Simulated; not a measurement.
Reactions of CH$_{5}$AlF$_{2}$OSi (`C[Si](F)(F)[O][AlH2]`).

Calculated with an electronic-structure code (gas phase, PBE0-D4/def2-TZVP geometries, no zero-point term in ΔE). CCSD(T)/CBS adds triple-zeta CCSD(T) − MP2 to the extrapolated MP2 energy (def2 sets, frozen cores). This one scheme is used for every species, atoms too. Double bonds are as drawn, so ΔE can hold a change between cis and trans. Open shells (•) are unrestricted, without spin–orbit coupling. Spin–orbit coupling would lower the free atoms: a little for Al, C, F, O, Si. Each species was taken in one conformer, which may not be the lowest.

| reaction | CCSD(T)/CBS(def2) (eV) |
| --- | --- |
| `C[Si](F)(F)[O][AlH2]` → `F[Si]F` + `C[O][AlH2]` | 4.25 |
| `C[Si](F)(F)[O][AlH2]` + `BN` → `B[NH][AlH2]` + `C[Si](O)(F)F` | 0.87 |
| `C[Si](F)(F)[O][AlH2]` + H₂O → `C[Si](O)(F)F` + `[OH][AlH2]` | 0.29 |
| `C[Si](F)(F)[O][AlH2]` → Al• + C• + 2 F• + 5 H• + O• + Si• | ? |
| `C[Si](F)(F)[O][AlH2]` + HCl → `C[Si](F)(Cl)[O][AlH2]` + H–F | ? |
| `C[Si](F)(F)[O][AlH2]` + `CCCSCC` → `CCC[S][AlH2]` + `CCO[Si](C)(F)F` | 0.95 |
| `C[Si](F)(F)[O][AlH2]` + HCl → `C[Si](F)(F)Cl` + `[OH][AlH2]` | 0.43 |
| `C[Si](F)(F)[O][AlH2]` + `N[SiH2]F` → `F[SiH2][NH][AlH2]` + `C[Si](O)(F)F` | ? |
| `C[Si](F)(F)[O][AlH2]` + H₂ → `C[SiH](F)F` + `[OH][AlH2]` | 1.34 |
| `C[Si](F)(F)[O][AlH2]` + `CC/C=C/CC` → `CC/C=[CH]/[AlH2]` + `CCO[Si](C)(F)F` | 2.15 |

(1) Fill in the missing values. (Best estimate.)

Largest T1 diagnostic: 0.018, for Al•.

Results:

(1) The program gave: `C[Si](F)(F)[O][AlH2]` → Al• + C• + 2 F• + 5 H• + O• + Si•: +45.29 eV; `C[Si](F)(F)[O][AlH2]` + HCl → `C[Si](F)(Cl)[O][AlH2]` + H–F: +0.52 eV; `C[Si](F)(F)[O][AlH2]` + `N[SiH2]F` → `F[SiH2][NH][AlH2]` + `C[Si](O)(F)F`: +0.62 eV.

Wall-clock times of runs on species here (2 to 18 atoms): PBE0-D4/def2-TZVP relaxation (21 runs), 0.15 s to 4.5 min each on 2 to 4 threads, plus one NVIDIA H100 GPU for 3 of the runs; PBE0-D4/def2-TZVP vibrational analysis (14 runs), 0.15 s to 2.1 min each on 2 to 4 threads. They ran on various AMD EPYC, Arm Neoverse and Intel Xeon processors (where recorded). Some hosts and some GPUs were shared with other jobs. The program was a development build.
